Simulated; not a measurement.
# Nudged elastic band run: C$_{2}$H$_{5}$BClN

Input:

```yaml
crystal:
  periodic: [false, false, false]
  atoms:
    - { symbol: C, position_ang: [-0.274806, 1.700942, 1.142069] }
    - { symbol: "N", position_ang: [-0.49127, 0.673839, 0.474517] }
    - { symbol: B, position_ang: [-0.672513, -0.453277, -0.257732] }
    - { symbol: C, position_ang: [0.544087, -1.266154, -0.862898] }
    - { symbol: Cl, position_ang: [2.159592, -0.592533, -0.492336] }
    - { symbol: H, position_ang: [-0.219203, 2.697853, 0.670111] }
    - { symbol: H, position_ang: [-0.13023, 1.66112, 2.236137] }
    - { symbol: H, position_ang: [-1.802921, -0.847516, -0.454038] }
    - { symbol: H, position_ang: [0.448571, -1.321695, -1.958968] }
    - { symbol: H, position_ang: [0.521794, -2.303779, -0.493862] }
basis:
  gaussian: { orbitals: def2-SVP }
hamiltonian:
  xc: pbe0
  dispersion: d4
neb:
  order_check: false
  images: 5
  f_tol: 0.03
  max_iterations: 60
  final_atoms:
    - { symbol: C, position_ang: [-0.80070686, 1.56884334, 1.1346095] }
    - { symbol: "N", position_ang: [-0.30854468, 0.50850439, 0.36578606] }
    - { symbol: B, position_ang: [0.1440212, -0.42924618, -0.31141558] }
    - { symbol: C, position_ang: [0.68872522, -1.60319404, -1.15836821] }
    - { symbol: Cl, position_ang: [2.48116707, -1.64484694, -1.10693015] }
    - { symbol: H, position_ang: [-1.20258826, 2.37924438, 0.50221932] }
    - { symbol: H, position_ang: [-1.61379893, 1.24236344, 1.80585777] }
    - { symbol: H, position_ang: [-0.01084177, 2.00860439, 1.76770666] }
    - { symbol: H, position_ang: [0.38548524, -1.51192332, -2.21127617] }
    - { symbol: H, position_ang: [0.32018278, -2.56954945, -0.7851892] }
  initial_path:
    images:
      - { positions_ang: [[-0.274806, 1.700942, 1.142069], [-0.49127, 0.673839, 0.474517], [-0.672513, -0.453277, -0.257732], [0.544087, -1.266154, -0.862898], [2.159592, -0.592533, -0.492336], [-0.219203, 2.697853, 0.670111], [-0.13023, 1.66112, 2.236137], [-1.802921, -0.847516, -0.454038], [0.448571, -1.321695, -1.958968], [0.521794, -2.303779, -0.493862]] }
      - { positions_ang: [[-0.39229, 1.67978498, 1.06913444], [-0.34683613, 0.75683627, 0.34279978], [-0.54004771, -0.49383445, -0.15880127], [0.56826409, -1.32269182, -0.91521476], [2.20505211, -0.83917529, -0.57482405], [-0.31730635, 2.72043056, 0.74474048], [-0.53662596, 1.53171498, 2.03855937], [-1.38828979, -0.4725366, 0.05508978], [0.40423031, -1.23881354, -1.97065826], [0.42695043, -2.3729151, -0.6278255]] }
      - { positions_ang: [[-0.509774, 1.65862797, 0.99619987], [-0.20240226, 0.83983354, 0.21108255], [-0.40758243, -0.53439189, -0.05987054], [0.59244119, -1.37922963, -0.96753152], [2.25051222, -1.08581758, -0.65731211], [-0.41540969, 2.74300811, 0.81936996], [-0.94302192, 1.40230996, 1.84098175], [-0.97365858, -0.09755719, 0.56421756], [0.35988962, -1.15593207, -1.98234852], [0.33210687, -2.4420512, -0.761789]] }
      - { positions_ang: [[-0.62725801, 1.63747095, 0.92326531], [-0.05796839, 0.92283081, 0.07936533], [-0.27511714, -0.57494934, 0.03906019], [0.61661828, -1.43576745, -1.01984829], [2.29597232, -1.33245987, -0.73980016], [-0.51351304, 2.76558567, 0.89399944], [-1.34941788, 1.27290495, 1.64340412], [-0.55902737, 0.27742221, 1.07334534], [0.31554892, -1.07305061, -1.99403877], [0.2372633, -2.5111873, -0.89575251]] }
      - { positions_ang: [[-0.68507429, 1.61459508, 0.99371337], [-0.14149382, 0.784722, 0.1748389], [-0.13540436, -0.52638162, -0.07776506], [0.64065393, -1.49157632, -1.06602159], [2.35770391, -1.43658889, -0.86217683], [-0.74320478, 2.63680524, 0.76340607], [-1.4375449, 1.26272444, 1.69755534], [-0.37629884, 0.85448294, 1.30479911], [0.33886103, -1.21934151, -2.06645124], [0.26490313, -2.53064135, -0.85889807]] }
      - { positions_ang: [[-0.74289057, 1.59171921, 1.06416143], [-0.22501925, 0.64661319, 0.27031248], [0.00430842, -0.4778139, -0.19459032], [0.66468957, -1.54738518, -1.1121949], [2.41943549, -1.54071791, -0.98455349], [-0.97289652, 2.50802481, 0.6328127], [-1.52567192, 1.25254394, 1.75170655], [-0.19357031, 1.43154366, 1.53625288], [0.36217313, -1.36563242, -2.1388637], [0.29254296, -2.5500954, -0.82204364]] }
      - { positions_ang: [[-0.80070686, 1.56884334, 1.1346095], [-0.30854468, 0.50850439, 0.36578606], [0.1440212, -0.42924618, -0.31141558], [0.68872522, -1.60319404, -1.15836821], [2.48116707, -1.64484694, -1.10693015], [-1.20258826, 2.37924438, 0.50221932], [-1.61379893, 1.24236344, 1.80585777], [-0.01084177, 2.00860439, 1.76770666], [0.38548524, -1.51192332, -2.21127617], [0.32018278, -2.56954945, -0.7851892]] }
```

Command:

```bash
$ dft run input.yaml --threads 2 --pin off --max-ram 3072MiB --backend cpu --events-out ev --progress --plain --runs-dir out
```

Output, in part (warnings, iteration lines, the closing report on the highest movable image, with atoms numbered from 0):

```
NEB end point (image 0): max|allowed force component| = 1.950e-2 eV/Å (the criterion of neb.relax_end_points is 1.000e-2)
NEB end point (image 6): max|allowed force component| = 8.112e-3 eV/Å (the criterion of neb.relax_end_points is 1.000e-2)
NEB iter   1: max|band force component| = 2.609e1 eV/Å  barrier→ = 8.0549 eV  barrier← = 8.2295 eV  Δτ_max = 0.1995 Å  (217 SCF iters)
NEB iter   2: max|band force component| = 4.451e0 eV/Å  barrier→ = 4.9615 eV  barrier← = 5.1361 eV  Δτ_max = 0.1953 Å  (162 SCF iters)
NEB iter   3: max|band force component| = 3.957e0 eV/Å  barrier→ = 3.6261 eV  barrier← = 3.8007 eV  Δτ_max = 0.2000 Å  (164 SCF iters)
NEB iter   4: max|band force component| = 2.849e0 eV/Å  barrier→ = 2.3079 eV  barrier← = 2.4825 eV  Δτ_max = 0.1977 Å  (159 SCF iters)
NEB iter   5: max|band force component| = 2.030e0 eV/Å  barrier→ = 1.9317 eV  barrier← = 2.1063 eV  Δτ_max = 0.1691 Å  (159 SCF iters)
NEB iter   6: max|band force component| = 1.614e0 eV/Å  barrier→ = 1.4531 eV  barrier← = 1.6277 eV  Δτ_max = 0.0698 Å  (154 SCF iters)
NEB iter   7: max|band force component| = 6.571e-1 eV/Å  barrier→ = 1.4050 eV  barrier← = 1.5795 eV  Δτ_max = 0.1988 Å  (158 SCF iters)
NEB iter   8: max|band force component| = 5.624e-1 eV/Å  barrier→ = 1.5445 eV  barrier← = 1.7190 eV  Δτ_max = 0.1977 Å  (155 SCF iters)
NEB iter   9: max|band force component| = 6.038e-1 eV/Å  barrier→ = 1.6216 eV  barrier← = 1.7962 eV  Δτ_max = 0.1001 Å  (157 SCF iters)
NEB iter  10: max|band force component| = 5.552e-1 eV/Å  barrier→ = 1.7142 eV  barrier← = 1.8888 eV  Δτ_max = 0.1000 Å  (157 SCF iters)
NEB iter  11: max|band force component| = 1.511e0 eV/Å  barrier→ = 1.7417 eV  barrier← = 1.9163 eV  CI = image 4  Δτ_max = 0.1004 Å  (157 SCF iters)
NEB iter  12: max|band force component| = 1.765e0 eV/Å  barrier→ = 1.9671 eV  barrier← = 2.1417 eV  CI = image 4  Δτ_max = 0.1005 Å  (159 SCF iters)
NEB iter  13: max|band force component| = 1.553e0 eV/Å  barrier→ = 2.0601 eV  barrier← = 2.2346 eV  CI = image 4  Δτ_max = 0.0501 Å  (154 SCF iters)
NEB iter  14: max|band force component| = 1.366e0 eV/Å  barrier→ = 2.0696 eV  barrier← = 2.2441 eV  CI = image 4  Δτ_max = 0.1002 Å  (160 SCF iters)
NEB iter  15: max|band force component| = 9.038e-1 eV/Å  barrier→ = 2.1167 eV  barrier← = 2.2913 eV  CI = image 4  Δτ_max = 0.1953 Å  (153 SCF iters)
NEB iter  16: max|band force component| = 1.470e0 eV/Å  barrier→ = 2.2464 eV  barrier← = 2.4210 eV  CI = image 4  Δτ_max = 0.1000 Å  (162 SCF iters)
NEB iter  17: max|band force component| = 1.511e0 eV/Å  barrier→ = 2.2488 eV  barrier← = 2.4233 eV  CI = image 4  Δτ_max = 0.0994 Å  (157 SCF iters)
NEB iter  18: max|band force component| = 6.152e-1 eV/Å  barrier→ = 2.2208 eV  barrier← = 2.3954 eV  CI = image 4  Δτ_max = 0.0507 Å  (157 SCF iters)
NEB iter  19: max|band force component| = 2.076e-1 eV/Å  barrier→ = 2.2162 eV  barrier← = 2.3908 eV  CI = image 4  Δτ_max = 0.0573 Å  (153 SCF iters)
NEB iter  20: max|band force component| = 2.143e-1 eV/Å  barrier→ = 2.2159 eV  barrier← = 2.3905 eV  CI = image 4  Δτ_max = 0.0287 Å  (154 SCF iters)
NEB iter  21: max|band force component| = 1.816e-1 eV/Å  barrier→ = 2.2156 eV  barrier← = 2.3902 eV  CI = image 4  Δτ_max = 0.0143 Å  (149 SCF iters)
NEB iter  22: max|band force component| = 1.119e-1 eV/Å  barrier→ = 2.2154 eV  barrier← = 2.3900 eV  CI = image 4  Δτ_max = 0.0143 Å  (141 SCF iters)
NEB iter  23: max|band force component| = 8.599e-2 eV/Å  barrier→ = 2.2153 eV  barrier← = 2.3899 eV  CI = image 4  Δτ_max = 0.0143 Å  (136 SCF iters)
NEB iter  24: max|band force component| = 3.792e-2 eV/Å  barrier→ = 2.2153 eV  barrier← = 2.3898 eV  CI = image 4  Δτ_max = 0.0286 Å  (146 SCF iters)
NEB iter  25: max|band force component| = 6.316e-2 eV/Å  barrier→ = 2.2152 eV  barrier← = 2.3898 eV  CI = image 4  Δτ_max = 0.0143 Å  (141 SCF iters)
NEB iter  26: max|band force component| = 1.454e-1 eV/Å  barrier→ = 2.2152 eV  barrier← = 2.3898 eV  CI = image 4  Δτ_max = 0.0072 Å  (135 SCF iters)
NEB iter  27: max|band force component| = 6.559e-2 eV/Å  barrier→ = 2.2152 eV  barrier← = 2.3898 eV  CI = image 4  Δτ_max = 0.0072 Å  (117 SCF iters)
NEB iter  28: max|band force component| = 2.214e-1 eV/Å  barrier→ = 2.2152 eV  barrier← = 2.3898 eV  CI = image 4  Δτ_max = 0.0036 Å  (119 SCF iters)
NEB iter  29: max|band force component| = 5.497e-2 eV/Å  barrier→ = 2.2152 eV  barrier← = 2.3898 eV  CI = image 4  Δτ_max = 0.0072 Å  (116 SCF iters)
NEB iter  30: max|band force component| = 5.914e-2 eV/Å  barrier→ = 2.2152 eV  barrier← = 2.3898 eV  CI = image 4  Δτ_max = 0.0036 Å  (118 SCF iters)
NEB iter  31: max|band force component| = 2.356e-2 eV/Å  barrier→ = 2.2152 eV  barrier← = 2.3898 eV  CI = image 4  Δτ_max = 0.0000 Å  (254 SCF iters)
Total energy: -16826.00873111 eV, -618.3444157899 hartree
Atom 0 at    -0.812222     1.409785     0.706911 Å, force    -0.000200    -0.001652    -0.001505 eV/Å
Atom 1 at    -0.953822     0.941867    -0.532765 Å, force     0.000025    -0.000448     0.000764 eV/Å
Atom 2 at    -0.116603    -0.040182    -0.061158 Å, force     0.001068     0.001777     0.000222 eV/Å
Atom 3 at     0.544214    -1.263855    -0.811162 Å, force    -0.000497    -0.000294     0.000191 eV/Å
Atom 4 at     2.331022    -1.141564    -0.667659 Å, force    -0.000037    -0.000184    -0.000015 eV/Å
Atom 5 at    -0.114945     2.239124     0.948633 Å, force     0.000061    -0.000114     0.000610 eV/Å
Atom 6 at    -1.552973     1.215620     1.509499 Å, force    -0.000312     0.000412     0.000220 eV/Å
Atom 7 at     0.223197     0.067494     1.173034 Å, force     0.000065     0.000392    -0.000432 eV/Å
Atom 8 at     0.286520    -1.246842    -1.878501 Å, force    -0.000051     0.000104     0.000006 eV/Å
Atom 9 at     0.248713    -2.232647    -0.383830 Å, force    -0.000121     0.000007    -0.000061 eV/Å
Dipole moment:    -0.280516     0.119189     0.497592 e Å
```

The forces met the threshold. The profile has 2 maxima (images 2, 4) with wells between them (image 3): this band takes more than one step, which may be the mechanism or a detour left from its start path. Neighbouring images differ by up to 2.0 eV, so the band resolves the path poorly. A vibrational analysis at the climbing image gives one clearly imaginary mode, 399i cm⁻¹: a first-order saddle point. The orbitals stay closed-shell, which can raise the energy where a bond breaks towards radicals; this wasn't checked here.

Final band (atoms are numbered from 1 in the order of the input):

```json
{"image": "0", "path coordinate (Å)": "0.00", "energy (kcal/mol)": "0.0", "B3–H8 (Å)": "1.21", "C1–H8 (Å)": "3.37"}
{"image": "1", "path coordinate (Å)": "2.09", "energy (kcal/mol)": "2.4", "B3–H8 (Å)": "1.21", "C1–H8 (Å)": "3.31"}
{"image": "2", "path coordinate (Å)": "4.18", "energy (kcal/mol)": "18.6", "B3–H8 (Å)": "1.22", "C1–H8 (Å)": "2.69"}
{"image": "3", "path coordinate (Å)": "6.27", "energy (kcal/mol)": "4.0", "B3–H8 (Å)": "1.21", "C1–H8 (Å)": "3.13"}
{"image": "4", "path coordinate (Å)": "8.36", "energy (kcal/mol)": "51.1", "B3–H8 (Å)": "1.28", "C1–H8 (Å)": "1.76"}
{"image": "5", "path coordinate (Å)": "10.05", "energy (kcal/mol)": "5.7", "B3–H8 (Å)": "2.72", "C1–H8 (Å)": "1.10"}
{"image": "6", "path coordinate (Å)": "11.73", "energy (kcal/mol)": "-4.0", "B3–H8 (Å)": "3.21", "C1–H8 (Å)": "1.10"}
```

The run took 4.2 min on 2 threads of Intel(R) Xeon(R) Platinum 8488C (Sapphire Rapids), with other jobs on the host, peak memory 0.23 GiB.
